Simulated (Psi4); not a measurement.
C₄H₃S, charge -1, singlet, geometry from GFN2-xTB (a gas-phase anion, which may not be bound at this level); CCSD/STO-3G (Psi4).

This input is right and runs as meant.

Input for Psi4:
```
memory 2 GB

molecule mol {
-1 1
S    -0.005375   -0.048157    1.218419
C     0.019862    1.307726   -0.163200
C    -0.016961   -1.175655   -0.087082
C     0.017210    0.812955   -1.371054
C    -0.004057   -0.620932   -1.325629
H     0.032994    2.305663    0.240934
H    -0.033413   -2.229529    0.160926
H    -0.009908   -1.250181   -2.214778
}

set {
  basis sto-3g
  reference rhf
}

energy('ccsd')
print_variables()
```

It converges to -544.57052 Eh.

Edit:
```diff
-memory 2 GB
+memory 20 MB
```

What happens when this is run?

The memory is far too small. The program stops before any SCF cycle: `psi4.driver.p4util.exceptions.ValidationError: set_memory(): Requested 19.1 MiB (20.0 MB); minimum 250 MiB (263 MB). Please, sir, I want some more.`.

Edit:
```diff
 -1 1
-S    -0.005375   -0.048157    1.218419
-C     0.019862    1.307726   -0.163200
-C    -0.016961   -1.175655   -0.087082
-C     0.017210    0.812955   -1.371054
-C    -0.004057   -0.620932   -1.325629
-H     0.032994    2.305663    0.240934
-H    -0.033413   -2.229529    0.160926
-H    -0.009908   -1.250181   -2.214778
+S    -0.01015667   -0.09100399    2.30247857
+C     0.03753378    2.47124408   -0.30840393
+C    -0.03205108   -2.22166644   -0.16456062
+C     0.03252147    1.53626192   -2.59091658
+C    -0.00766700   -1.17339106   -2.50507515
+H     0.06234998    4.35707102    0.45529840
+H    -0.06314193   -4.21319827    0.30410592
+H    -0.01872412   -2.36249979   -4.18532373
 }
```

What happens when this is run?

Coordinates in bohr were typed where the program reads ångström. The run stops with an error: `Fatal Error: Coupled Cluster wave function not converged.`.

Edit:
```diff
   reference rhf
+  frozen_core df
 }
```

What happens when this is run?

An option was typed that Psi4 doesn't have. The program stops before any SCF cycle: `Fatal Error: FROZEN_CORE is not a valid option.`.
